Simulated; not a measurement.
Input:

Input:
```yaml
crystal:
  periodic: [false, false, false]
  atoms:
    - {symbol: Ga, position_ang: [0.37424263, -0.24855335, -0.11677028]}
    - {symbol: F, position_ang: [-1.67553949, -0.40286685, -0.10417954]}
    - {symbol: F, position_ang: [-0.57688612, 1.49378131, -0.65919950]}
    - {symbol: F, position_ang: [1.89884091, -0.83549939, 0.90194468]}
basis:
  gaussian:
    orbitals: def2-TZVP
hamiltonian:
  xc: b3lyp
  dispersion: d3bj
magnetization: {spin_polarized: true, initial_magnetization: 2}
relax: {f_tol: 0.002, max_steps: 150}
```

**Question.** Which total energy does the run end on?

**Answer.** -2224.52711 Eh (B3LYP-D3(BJ)/def2-TZVP). This is the relaxed triplet of GaF₃ that the input asks for, not the closed-shell singlet ground state. The basis has 141 functions.
